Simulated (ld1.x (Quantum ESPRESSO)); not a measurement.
**Building the TM potential for Md (Z = 101) (PBEsol, fully relativistic).**

ld1.x (Quantum ESPRESSO) 7.5 input, shortened:

```
&input
   title='Md', zed=101., rel=2, dft='PBESOL', iswitch=3,
   config='[Rn] 5f13 6d0 7s2 7p0', rel_dist='average'
 /
 &inputp
   pseudotype=2, tm=.true., lloc=-2, rcloc=1.75,
   nlcc=.true., new_core_ps=.true.
 /
4
6S  1  0   2.00   0.00  2.15  2.15  0.0
6P  2  1   6.00   0.00  1.45  1.45  0.0
6D  3  2   0.00   0.00  2.80  2.80  0.0
5F  4  3  13.00   0.00  0.80  0.80  0.0
 &test
   configts(1)='5f13 6s2 6p6 6d0 7s2 7p0'
 /
```

Open shells are filled in proportion to 2j + 1 (rel_dist='average').

Occupied shells without a wave of their own: 7s. They enter only through the test configuration that unscreens the potential, and ld1.x also counts them in the model core charge.

All-electron outer shells of the reference configuration (PBEsol, scalar-relativistic, ld1.x):

```tsv
shell	level (eV)	outermost node (bohr)	outermost maximum (bohr)
5p	-292.08	0.35	0.60
5d	-141.44	0.37	0.67
6s	-62.11	0.65	1.12
6p	-25.33	0.75	1.38
5f	-5.41	0.36	0.81
7s	-4.12	1.47	3.15
7p	-0.77	1.97	4.94
6d	-0.38	0.89	2.45
```

Task: Tests: 5f13 6s2 6p6 6d0 7s1 7p0; 5f13 6s2 6p6 6d0 7s0 7p0; 5f12 6s2 6p6 6d0 7s0 7p0; 5f13 6s2 6p6 6d0.5 7s1.5 7p0; 5f13 6s2 6p6 6d1 7s1 7p0; 5f13 6s2 6p6 6d1 7s0 7p0; 5f12 6s2 6p6 6d1 7s1 7p0. Which has the largest error in its energy relative to the reference configuration, and how large is it?

Result: 5f12 6s2 6p6 6d0 7s0 7p0, with +988 meV (all-electron minus pseudo) on +47.18 eV.

A Bessel basis up to 400 Ry misses an occupied level by 0.06 Ry, so cutoffs and ghosts were not judged. The potential misses its own reference levels by up to 0.4 eV. ld1.x takes every shell without a wave as core, so the model core holds the 7s electrons as well and exchange and correlation see them twice. This cancels in the reference configuration, but the file is broken for other ones, and its errors say nothing about a proper core correction.

Timing: the run behind this took 4.9 s of wall time on one thread (processor not recorded).
